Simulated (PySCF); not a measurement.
An unknown gives this computed stick spectrum. Computed with TDDFT CAM-B3LYP/def2-SVPD, vertical, gas phase, core orbitals frozen in the response in PySCF 2.14.0, density-fitted response routines. Geometries: GFN2-xTB, one conformer each.

```tsv
state	λ (nm)	f
S1	384.1	0.0006
S2	221.2	0.0001
S3	211.9	0.016
S4	196.7	0.034
S5	193.7	0.0096
S6	175.0	0.0038
S7	174.5	0.115
S8	169.6	0.0042
```

Triplets computed (Tamm–Dancoff): 2.61, 4.29, 5.43 eV.

Problem. Which candidate is it?
A. `C=C1[SiH2][C@H]1C=O`
B. `O[Si@@H](S)S[SiH]1CC1`
C. `C#CCC[SiH](C)C`
D. `O=C1CC=C[SiH2]1`
E. `[SiH3]c1ccco1`

Solution. D. Its S1, at 3.23 eV, is the lowest among the candidates; the nearest of the others has S1 at 4.31 eV. S1 is HOMO→LUMO (94%). Löwdin shares by element: HOMO oxygen 48%, carbon 28% or more, silicon 13%; LUMO carbon 41% or more, oxygen 27%, silicon 12% (atoms not listed hold the other 20%). At the same level the other candidates give, for their lowest levels:
- `C#CCC[SiH](C)C`: 186 nm (f 0.000); 179 nm (f 0.008); 179 nm (f 0.001); 168 nm (f 0.044); 166 nm (f 0.032); T1 5.53 eV; HOMO -8.93, LUMO 1.19 eV
- `O[Si@@H](S)S[SiH]1CC1`: 220 nm (f 0.005); 206 nm (f 0.010); 205 nm (f 0.084); 200 nm (f 0.009); 198 nm (f 0.007); T1 4.99 eV; HOMO -7.93, LUMO 0.71 eV
- `C=C1[SiH2][C@H]1C=O`: 288 nm (f 0.004); 242 nm (f 0.001); 207 nm (f 0.161); 201 nm (f 0.094); 195 nm (f 0.097); T1 3.75 eV; HOMO -8.49, LUMO -0.08 eV
- `[SiH3]c1ccco1`: 209 nm (f 0.313); 193 nm (f 0.001); 180 nm (f 0.001); 174 nm (f 0.003); 172 nm (f 0.017); T1 3.85 eV; HOMO -7.98, LUMO 0.82 eV

Without π bonds the low states are Rydberg-like; a valence basis with one diffuse set may place them up to an eV too high.

Run times: 5 timed runs behind this (TDDFT CAM-B3LYP/def2-SVPD; inputs of 12 to 19 atoms) took 24 s to 1.7 min of wall time each (median 49 s), on one thread of Arm Neoverse N1 or Arm Neoverse V1 (where recorded). Some hosts were shared, so the times are rough.
